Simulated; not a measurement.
A set of 12 reactions (ligand exchange), with CCSD(T)/CBS values in kJ/mol:

| reaction | ΔE |
| --- | --- |
| `F[BH][GaH][F]` + H₂Se → `FB[SeH]` + `[F][GaH2]` | -97.2 |
| `[OH][Zr]([OH])([OH])[Br]` + `C[SeH]` → `C[Se][Zr]([OH])([OH])[OH]` + HBr | 73.6 |
| `[OH][AlH][SiH2]P` + `N[SiH3]` → `[OH][AlH][NH][SiH3]` + `[SiH3]P` | -96.9 |
| `C#[C][InH][Cl]` + `CCNC` → `CC[N](C)[InH][Cl]` + `C#C` | 5.4 |
| `C[O][Ga]([OH])[Br]` + `O[SiH3]` → `C[O][Ga]([Br])[O][SiH3]` + H₂O | -16.6 |
| `[NH2][Al]([F])[PH2]` + HBr → `[NH2][Al]([F])[Br]` + PH₃ | -112.9 |
| `[SiH3]Cl` + `OB(S)Cl` → `[SiH3]OB(S)Cl` + HCl | 8.1 |
| `C[O][SbH][F]` + H₂Se → `[F][SbH][SeH]` + CH₃OH | -39.9 |
| `O[SiH](O)C#C[SiH3]` + `S[SiH2]Cl` → `O[SiH](O)S[SiH2]Cl` + `C#C[SiH3]` | -33.1 |
| `N=[CH][AlH][OH]` + NH₃ → `[NH2][AlH][OH]` + `C=N` | -101.7 |
| `CB[SiH]([SiH3])Cl` + H–F → `F[SiH]([SiH3])Cl` + `BC` | -137.5 |
| `[NH2][GaH][O][SiH2]O` + H₂Se → `[NH2][GaH][SeH]` + `O[SiH2]O` | -24.9 |

Gas-phase electronic energies from the program, PBE0-D4/def2-TZVP geometries. CCSD(T)/CBS is the MP2 limit (def2-TZVPP, def2-QZVPP) plus CCSD(T) − MP2 in def2-TZVPP, frozen cores. This one scheme is used for every species. Functionals use def2-TZVPP. B3LYP here is the variant with VWN-RPA as its local correlation; programs differ in this. def2 core potentials past Kr. For Br, Ga, In, Sb, Se, Zr outer-core shells are correlated without core-valence functions, which leaves a few kJ/mol of doubt a bond. Scalar relativity is left out up to krypton. Each species was taken in one conformer, which may not be the lowest.

Problem. Give the mean, mean absolute and largest difference (level minus CCSD(T)/CBS, kJ/mol) for: r2SCAN-D4, PBE0-D4, B3LYP-D4, ωB97X-V, B2PLYP, PBE, r2SCAN, B3LYP, HF/def2-QZVPP, MP2/def2-QZVPP, SCS-MP2/def2-QZVPP, HF/CBS(def2), MP2/CBS(def2), CCSD/CBS(def2). (Best estimate.)

Solution. The program gave:
| level | mean | mean absolute | largest |
| --- | --- | --- | --- |
| r2SCAN-D4 | 1.4 | 3.1 | 7.6 |
| PBE0-D4 | 3.7 | 7.0 | 15.1 |
| B3LYP-D4 | 1.1 | 2.2 | 4.2 |
| ωB97X-V | 3.0 | 3.9 | 11.5 |
| B2PLYP | 1.1 | 4.8 | -13.2 |
| PBE | 6.7 | 9.5 | 21.3 |
| r2SCAN | 1.6 | 4.1 | 9.8 |
| B3LYP | 2.8 | 6.4 | 15.6 |
| HF/def2-QZVPP | -1.2 | 13.6 | -39.3 |
| MP2/def2-QZVPP | -2.6 | 2.9 | -8.9 |
| SCS-MP2/def2-QZVPP | -1.4 | 4.9 | -12.6 |
| HF/CBS(def2) | -1.2 | 13.7 | -39.7 |
| MP2/CBS(def2) | -3.2 | 3.6 | -8.2 |
| CCSD/CBS(def2) | -0.2 | 2.1 | -4.8 |

The largest T1 diagnostic in the set is 0.015, for `C[Se][Zr]([OH])([OH])[OH]` (customary mark 0.02).

CCSD(T)/CBS is a level of theory with its own doubt, and the functionals carry their triple-zeta basis error, so these figures describe this set and don't rank the functionals.

Wall times of runs on species here (2 to 15 atoms): PBE0-D4/def2-TZVPP single point (45 runs), 0.15 to 15 s each on 2 to 4 threads, plus one NVIDIA H100 GPU for 4 of the runs; wB97X-V/def2-TZVPP single point (45 runs), 0.4 to 27 s each on 2 to 4 threads, plus one NVIDIA H100 GPU for 4 of the runs; MP2/def2-QZVPP single point (28 runs), 4.3 to 33 s each on 2 to 4 threads, plus one NVIDIA H100 GPU for 6 of the runs; PBE0-D4/def2-TZVP vibrational analysis (41 runs), 0.8 s to 9.2 min each on 2 to 4 threads, plus one NVIDIA H100 GPU for 4 of the runs. They ran on various AMD EPYC, Arm Neoverse and Intel Xeon processors (where recorded). Some hosts and some GPUs were shared with other jobs. The program was a development build.
